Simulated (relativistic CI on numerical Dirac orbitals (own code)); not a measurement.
Radial Dirac CI calculation of Pm¹⁹⁺: levels, rates and radial parameters.

Command:

```sh
python run_levels.py task.json out
```

Input:

```
atom Pm  Z=61  charge=19  electrons=42
nucleus A=145  rms_radius_fm=4.9620
hamiltonian dirac-coulomb  breit=on  qed=on  c_scale=1
orbitals kli  potential=per-configuration
slater_scale 1
correlation none
mixing on
configurations
  [Kr] 4d6
  [Ar] 3d10 4s2 4p5 4d7
  [Kr] 4d5 4f
  [Ar] 3d10 4s2 4p4 4d8
  [Kr] 4d4 4f2
  [Ar] 3d10 4s 4p6 4d7
  [Ar] 3d10 4s2 4p5 4d6 4f
  [Kr] 4d5 5s
  [Ar] 3d10 4p6 4d8
  [Ar] 3d10 4s 4p6 4d6 4f
  [Kr] 4d5 5p
  [Kr] 4d4 4f 5s
  [Ar] 3d10 4s 4p5 4d8
  [Kr] 4d4 4f 5p
  [Kr] 4d5 5d
  [Kr] 4d4 5s2
  [Ar] 3d10 4s2 4p4 4d7 4f
  [Kr] 4d4 5s 5p
  [Ar] 3d10 4s2 4p5 4d6 5s
  [Kr] 4d5 5f
end
```

Hardware: one thread of Neoverse-V1, on a shared host. Rates were computed among at most 500 levels.

Question: How large is the problem, and how long does it take?

Answer: 12922 determinants at the lowest M give 12922 levels; 156 SCF iterations in all; about 32 s of CPU and 0.7 GiB at the peak.
